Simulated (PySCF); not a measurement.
# Stretching CaAt

Set-up: basis Ca def2-SVP, At def2-SVP with ECP60; scalar-relativistic core potentials; PySCF 2.14. Energies in eV from Ca + At in their ground configurations at the same level. State: ²Σ⁺ (doublet), unpaired electrons σ ↑.

All columns are PBE0. A positive dipole means Ca(−)At(+).

```tsv
R (Å)	E (eV)	μ (D)	Mulliken charge on Ca (basis-dependent)	HOMO (eV)	LUMO (eV)	Mayer bond order	⟨S²⟩
2.513	-2.178	-3.33	0.39	-4.13	-2.05	1.14	0.75
2.630	-2.601	-3.63	0.39	-4.23	-2.13	1.11	0.75
2.747	-2.828	-3.99	0.40	-4.34	-2.22	1.08	0.75
2.834	-2.907	-4.31	0.40	-4.42	-2.29	1.06	0.75
2.922	-2.928	-4.65	0.41	-4.50	-2.37	1.04	0.75
3.010	-2.905	-5.02	0.42	-4.58	-2.44	1.02	0.75
3.127	-2.827	-5.54	0.43	-4.69	-2.55	0.99	0.75
3.273	-2.676	-6.23	0.45	-4.82	-2.70	0.95	0.75
3.448	-2.452	-7.07	0.47	-4.96	-2.87	0.89	0.75
3.682	-2.122	-8.19	0.50	-5.13	-3.10	0.83	0.75
```

A fit through these points gives, at Re = 2.916 Å, μ = -4.63 D and dμ/dR = -4.05 D/Å; the reduced mass is 33.57 u.

Q: How strong is the fundamental in the double-harmonic approximation, I = 42.26·(dμ/dR)²/μred km/mol?

A: I = 42.26·(-4.05)²/33.57 = 20.6 km/mol at PBE0.

Spin–orbit coupling is left out, which matters for elements this heavy, above all for dissociation energies. The state was picked by a PBE0 search and need not be the measured ground state.
